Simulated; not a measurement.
Species: Cf3+. Configuration: [Rn] 5f9 (the NIST ground configuration). Method: scalar-relativistic Kohn-Sham, PBE, spin-polarised, spherical densities, finite nucleus; open shells are filled with parallel spins first (spin-orbit coupling, left out, can overturn this in heavy ions); Fermi nuclear charge, rms radius 5.84 fm (estimated from 0.836 A^(1/3) + 0.57 fm); computed with a radial shooting solver on a logarithmic mesh with Libxc functionals.

Radial electron density D(r) = 4 pi r^2 rho(r):

r (bohr),D(r) (e/bohr),spin D(r)
0.0006981,19.80,-0.0000269
0.0009537,29.24,-0.0000392
0.001303,42.31,-0.0000557
0.00178,59.58,-0.0000765
0.002432,80.93,-0.000100
0.003322,104.7,-0.000123
0.004502,126.6,-0.000141
0.006151,141.7,-0.000149
0.008403,143.8,-0.000162
0.01148,133.9,-0.000231
0.01568,125.9,-0.000473
0.02142,140.7,-0.00104
0.02927,177.8,-0.00198
0.03999,196.1,-0.00243
0.05463,169.8,0.00516
0.07463,158.5,0.0605
0.102,189.4,0.284
0.1393,163.1,0.814
0.1888,121.3,1.37
0.2579,141.6,1.11
0.3523,101.2,0.0764
0.4813,52.04,0.779
0.6576,46.64,3.87
0.8983,30.03,5.36
1.227,16.92,3.68
1.677,8.460,1.40
2.291,2.319,0.277
3.129,0.2740,0.0268
4.275,0.01115,0.00118
5.84,0.0001232,0.0000153

D(r) has 4 maxima, at r = 0.00751, 0.0384, 0.109, 0.264 bohr, and minima at 0.0156, 0.0683, 0.190 bohr, inside which lie 1.82, 10.79, 30.28 electrons.

Timing: the run behind this took 0.46 s (wall time) on one thread (processor not recorded).
